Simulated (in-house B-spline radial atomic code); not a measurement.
Orbital energies and mean radii along the 33-electron series, configuration [Ar] 3d10 4s2 4p3. The effective charge is n√(-2ε), a non-relativistic measure. Computed with a B-spline radial code for spherical atoms: non-relativistic Hartree-Fock, average of the configuration, point nuclei.

For ions that NIST doesn't list, the configuration is carried over from the isoelectronic series.

This level leaves out relativity, spin-orbit splitting included, which matters for heavy ions.

```csv
ion,Z,energy of 3d (Eh),mean radius of 3d (bohr),energy of 4p (Eh),mean radius of 4p (bohr),energy of 1s (Eh),mean radius of 1s (bohr),effective charge of 3d
Mt76+,109,-400.95,0.1121,-218.07,0.25598,-5472.3,0.013856,84.954
Ds77+,110,-410.5,0.11092,-223.36,0.25315,-5577.14,0.013729,85.959
Rg78+,111,-420.16,0.10975,-228.71,0.25037,-5682.97,0.013605,86.965
Cn79+,112,-429.93,0.10861,-234.12,0.24766,-5789.8,0.013482,87.97
Fl81+,114,-449.8,0.1064,-245.13,0.24241,-6006.46,0.013244,89.98
Mc82+,115,-459.91,0.10533,-250.73,0.23987,-6116.29,0.013129,90.985
Lv83+,116,-470.12,0.10428,-256.39,0.23738,-6227.13,0.013015,91.99
Ts84+,117,-480.45,0.10325,-262.11,0.23494,-6338.96,0.012903,92.995
Og85+,118,-490.89,0.10224,-267.9,0.23255,-6451.79,0.012793,94
```

Task: How does the screening of 3d change?

Result: Z less the effective charge goes from 24.05 at Z = 109 to 24.00 at Z = 118.

Run times: 9 timed runs behind this needed 0.04 to 0.07 s of wall time each (median 0.07 s), on one thread (processor not recorded).
